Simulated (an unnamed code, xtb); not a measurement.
**Relaxing a trial structure of CH2F3In**

The starting geometry of this gas-phase singlet has its atoms placed at random.

```xyz
7

C    -0.0481   -1.1811   -0.4055
F    -1.4114    1.6176    0.2344
F    -1.9133    0.3136    0.5799
F    -1.6536   -1.2331   -0.1434
In    2.0786   -0.7813   -0.6616
H    -0.0880    0.2168   -0.6035
H    -1.8290   -0.5815    0.3471
```

Guess where an optimisation with r2SCAN-D4/def2-SVP ends from this start.

It ends as a structure given below by its coordinates. Distances that change by over a tenth: C1–In5 (2.18 → 2.40 Å). Contacts that open: F4–H7 (0.83 → 1.50 Å). Contacts that close: C1–F2 (3.18 → 1.38 Å), C1–F4 (1.63 → 1.45 Å), C1–H6 (1.41 → 1.11 Å).

The energy falls by 14.28 eV over 53 steps:

```tsv
step	E − E(last) (eV)
1	14.276
7	5.475
13	0.671
18	0.495
24	0.489
30	0.488
36	0.466
41	0.167
47	0.018
53	0.000
```

Final geometry (Å):

```xyz
7

C    -0.2879    0.5180   -0.1376
F     0.6755    0.3460    0.8296
F    -1.7253   -1.9769   -0.1679
F    -1.5406    0.3236    0.5666
In    0.1495   -1.3245   -1.6187
H    -0.3134    1.5973   -0.3795
H    -1.8228   -1.1127    0.2547
```

From the same start GFN2-xTB ends elsewhere, in pieces: CHF2In + FH.

From so rough a start the end depends on the optimiser's path, so another program may land elsewhere. The end wasn't checked by frequencies. Atoms past krypton carry core potentials, without spin–orbit terms. Run with the unnamed code, 87 s on 1 thread of AMD EPYC 9R45 96-Core Processor (Zen 5) (shared host).
